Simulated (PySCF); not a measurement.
Species: C7H8O2S.
SMILES: `CS(=O)(=O)c1ccccc1`

Computed, not measured: TDDFT wB97X-D/def2-SVPD, vertical, gas phase, core orbitals frozen in the response (PySCF 2.14.0, density-fitted response routines). Geometry: PBE0-D3(BJ)/def2-SVP, one conformer, isolated molecule. Torsions of this conformer, `[CH3:1][S:2](=[O:3])(=[O:4])[c:5]1[cH:6][cH:7][cH:8][cH:9][cH:10]1`: C1–S2–C5–C6 86°.

Computed singlets with f of 0.002 or more:

| state | ν̃ (cm⁻¹) | f |
| --- | --- | --- |
| S1 | 43510 | 0.0097 |
| S2 | 48770 | 0.058 |
| S3 | 51100 | 0.0028 |
| S4 | 55780 | 0.196 |
| S5 | 56090 | 0.159 |
| S6 | 56660 | 0.713 |
| S7 | 57850 | 0.156 |
| S8 | 59590 | 0.020 |
| S9 | 61530 | 0.0036 |

Task: Give A, τ, |μ| and ∫σ dE for each state.

Result: A / s⁻¹ = 0.6670 f (ν̃ / cm⁻¹)² and τ = 1/A in vacuum; |μ| follows from f = (2/3) ΔE |μ|² (atomic units, 1 au = 2.5417 D); ∫σ dE = 109.76 f Mb·eV.

```
state  A (s⁻¹)       τ  |μ| (D)  ∫σ dE (Mb·eV)
   S1  1.2×10⁷   82 ns     0.69            1.1
   S2  9.2×10⁷   11 ns     1.59            6.4
   S3  4.9×10⁶  200 ns     0.34           0.31
   S4  4.1×10⁸  2.5 ns     2.74             22
   S5  3.3×10⁸    3 ns     2.46             17
   S6  1.5×10⁹  660 ps     5.17             78
   S7  3.5×10⁸  2.9 ns     2.39             17
   S8  4.7×10⁷   21 ns     0.84            2.2
   S9  9.1×10⁶  110 ns     0.35            0.4
```

Leading configurations: S1 H→L (63%); S2 H-1→L (71%); S3 H-2→L (86%); S4 H-1→L+1 (51%); S5 H-3→L (66%); S6 H→L+1 (53%); S7 H-2→L+1 (74%); S8 H-4→L (84%); S9 H-5→L (82%) (H = HOMO, L = LUMO).

These lifetimes count emission to the ground state at the vertical energy alone; relaxation of the geometry and all other decay channels are left out.

Task: Suppose S1 emitted 0.3 eV lower with the same transition dipole. How would A change?

Result: At fixed |μ|, A goes as the cube of the energy: (5.09/5.39)³ = 0.84, which makes τ about 97 ns.

Task: By what factor does the largest A in the list exceed the smallest?

Result: S6 has 310 times the rate of S3.

Task: What is the integrated cross-section of all computed states together?

Result: Σf = 1.318 over S1 to S10, so 109.76 × Σf ≈ 145 Mb·eV.

The vertical ionisation energy (ΔSCF) is 10.43 eV, 2.78 eV above S10.

Cost: the TDDFT wB97X-D/def2-SVPD run behind this (18 atoms in its input) took 10 min of wall time on one thread (processor not recorded).
